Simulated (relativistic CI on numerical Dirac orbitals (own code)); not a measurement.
# Forbidden lines of Lv LXXXII

Method of calculation: Dirac-Coulomb-Breit CI, separate exchange-only KLI orbitals for each configuration, QED by a radiative potential, unscaled Slater integrals (own radial code, finite nucleus).

Configurations in the expansion (outside the closed core [Ar] 3d10): 4s2 4p5, 4s2 4p4 4d, 4s 4p6, 4s2 4p4 4f, 4s 4p5 4d, 4s 4p5 4f, 4s2 4p3 4d 4f, 4s 4p4 4d2, 4p6 4d, 4s2 4p4 5s, 4p6 4f, 4s 4p4 4f2, 4s2 4p3 4f 5s, 4s2 4p4 5p, 4p5 4d 4f, 4s 4p4 4d 5s, 4s2 4p4 5d, 4p6 5s, 4s 4p5 5s, 4s2 4p4 5f, 4s2 4p4 5g, 4s 4p5 5p, 4s2 4p4 6s, 4p5 4f 5s, 4s 4p5 5d, 4s2 4p4 6p, 4s 4p4 5s2, 4s2 4p3 4d2, 4s2 4p2 4d3, 4s2 4p2 4d2 4f, 4s 4p3 4d3, 4s 4p3 4d2 4f, 4s2 4p2 4d2 5s, 4p5 4d2, 4p4 4d3, 4p4 4d2 4f, 4p4 4d2 5s, 4s2 4p3 5s2, 4s2 4p2 4d 5s2, 4s2 4p2 4f 5s2, 4s 4p3 4d 5s2, 4s 4p3 4f 5s2, 4p5 4d 5s, 4p4 4d 4f 5s, 4p4 4d 5s2. Double excitations out of closed p, d and f shells are left out; levels of such configurations are missing from the list, as are those of other unlisted configurations, and high levels can miss mixing partners. These lack a partner that the ground configuration has and come out too high: 4s2 4p4 5p, 4s2 4p4 5d, 4s 4p5 5s, 4s2 4p4 5f, 4s2 4p4 5g.

| λ vac (nm) | Lower | Upper | Type | A (s⁻¹) | gf | Branching (%) |
| --- | --- | --- | --- | --- | --- | --- |
| 1.0528 | 4s2 4p4 4d 4F_9/2 [8] | 4s2 4p4 4d 2F_7/2 [173] | M1 | 4.01e+09 | 5.34e-04 | 6.8 |
| 1.0592 | 4s2 4p4 4d 4F_9/2 [8] | 4s2 4p4 4d 2D_5/2 [172] | E2 | 2.07e+09 | 2.09e-04 | 3.6 |
| 1.0625 | 4s2 4p4 4d 2F_7/2 [7] | 4s2 4p4 4d 2F_5/2 [171] | M1 | 7.41e+09 | 7.52e-04 | 16.2 |
| 1.0632 | 4s2 4p4 4d 2F_7/2 [7] | 4s2 4p4 4d 2G_9/2 [170] | E2 | 1.79e+09 | 3.03e-04 | 2.7 |
| 1.0646 | 4s2 4p4 4d 4F_9/2 [8] | 4s2 4p4 4d 2G_9/2 [170] | E2 | 2.57e+09 | 4.36e-04 | 3.9 |
| 1.0646 | 4s2 4p4 4d 4F_9/2 [8] | 4s2 4p4 4d 2G_9/2 [170] | M1 | 4.69e+09 | 7.97e-04 | 7.2 |
| 1.0660 | 4s2 4p4 4d 2F_7/2 [7] | 4s2 4p4 4d 2P_3/2 [169] | E2 | 3.79e+09 | 2.58e-04 | 5.0 |
| 1.0674 | 4s2 4p5 2P°_3/2 [1] | 4s2 4p5 2P°_1/2 [55] | E2 | 7.06e+09 | 2.41e-04 | 8.8 |
| 1.0674 | 4s2 4p5 2P°_3/2 [1] | 4s2 4p5 2P°_1/2 [55] | M1 | 1.16e+10 | 3.96e-04 | 14.4 |
| 1.0682 | 4s2 4p4 4d 4D_5/2 [3] | 4s2 4p4 4d 2G_7/2 [135] | E2 | 1.58e+09 | 2.16e-04 | 3.7 |
| 1.0697 | 4s2 4p4 4d 2F_7/2 [5] | 4s2 4p4 4d 2G_7/2 [135] | E2 | 2.90e+09 | 3.98e-04 | 6.8 |
| 1.0697 | 4s2 4p4 4d 2F_7/2 [5] | 4s2 4p4 4d 2G_7/2 [135] | M1 | 4.90e+09 | 6.72e-04 | 11.4 |
| 1.0723 | 4s2 4p3 4d2 4G°_9/2 [18] | 4s2 4p3 4d2 4H°_11/2 [267] | E2 | 2.35e+09 | 4.86e-04 | 2.0 |
| 1.0731 | 4s2 4p4 4d 2F_7/2 [7] | 4s2 4p4 4d 4D_7/2 [168] | M1 | 3.56e+09 | 4.91e-04 | 10.3 |
| 1.0742 | 4s2 4p4 4d 4D_5/2 [3] | 4s2 4p4 4d 4F_3/2 [131] | M1 | 7.99e+09 | 5.53e-04 | 6.0 |
| 1.0745 | 4s2 4p4 4d 4F_9/2 [8] | 4s2 4p4 4d 4D_7/2 [168] | E2 | 2.49e+09 | 3.44e-04 | 7.2 |
| 1.0745 | 4s2 4p4 4d 4F_9/2 [8] | 4s2 4p4 4d 4D_7/2 [168] | M1 | 4.56e+09 | 6.32e-04 | 13.3 |
| 1.0757 | 4s2 4p4 4d 2D_5/2 [10] | 4s2 4p4 4d 2F_7/2 [173] | M1 | 1.26e+09 | 1.74e-04 | 2.1 |
| 1.0757 | 4s2 4p4 4d 2D_5/2 [10] | 4s2 4p4 4d 2F_7/2 [173] | E2 | 2.74e+09 | 3.80e-04 | 4.6 |
| 1.0764 | 4s2 4p4 4d 2P_1/2 [9] | 4s2 4p4 4d 2P_3/2 [169] | M1 | 5.07e+09 | 3.52e-04 | 6.7 |
| 1.0823 | 4s2 4p4 4d 2D_5/2 [10] | 4s2 4p4 4d 2D_5/2 [172] | E2 | 1.74e+09 | 1.84e-04 | 3.0 |
| 1.0823 | 4s2 4p4 4d 2D_5/2 [10] | 4s2 4p4 4d 2D_5/2 [172] | M1 | 3.22e+09 | 3.39e-04 | 5.5 |
| 1.0828 | 4s2 4p3 4d2 4G°_11/2 [46] | 4s2 4p3 4d2 4H°_13/2 [359] | E2 | 2.54e+09 | 6.25e-04 | 6.8 |
| 1.0856 | 4s2 4p4 4d 2D_3/2 [6] | 4s2 4p4 4d 2G_7/2 [135] | E2 | 9.59e+08 | 1.36e-04 | 2.2 |
| 1.0872 | 4s2 4p4 4d 2D_5/2 [10] | 4s2 4p4 4d 2F_5/2 [171] | M1 | 3.90e+09 | 4.15e-04 | 8.6 |
| 1.0917 | 4s2 4p4 4d 2D_3/2 [6] | 4s2 4p4 4d 4F_3/2 [131] | M1 | 3.35e+09 | 2.39e-04 | 2.5 |
| 1.0928 | 4s2 4p4 4d 2P_3/2 [11] | 4s2 4p4 4d 2D_5/2 [172] | M1 | 3.42e+09 | 3.67e-04 | 5.9 |
| 1.0977 | 4s2 4p3 4d2 4G°_11/2 [46] | 4s2 4p3 4d2 6F°_11/2 [356] | M1 | 5.77e+09 | 1.25e-03 | 4.4 |
| 1.1139 | 4s2 4p3 4d2 4F°_9/2 [49] | 4s2 4p3 4d2 6F°_11/2 [356] | M1 | 4.32e+09 | 9.63e-04 | 3.3 |
| 1.1155 | 4s2 4p4 4d 2D_5/2 [12] | 4s2 4p4 4d 4D_7/2 [168] | M1 | 3.25e+09 | 4.85e-04 | 9.5 |

Terms are leading LS components. Brackets give the number of a level in order of energy, since labels repeat. The list gives strong lines, with weight on those to low levels, among the lowest 400 of 9425 levels, so that lines to higher ones, which can be the strongest, are missing. Levels whose partners in the same complex of configurations lie outside the list can be far off, and so can their lines. Rates are taken at the computed energies, electric ones in the length gauge.

At this charge energies of transitions that change n are usually good to better than 1 %, and those within a shell (Δn = 0) to a few per cent.

LS names give the leading component of a level, which can be under half, so a name can repeat, a term be missing and a line seem to break the LS rules.

Cost: the calculation behind this needed 16 s (wall time) on one thread of Arm Neoverse V2. The host was shared with other jobs, which can slow a run.
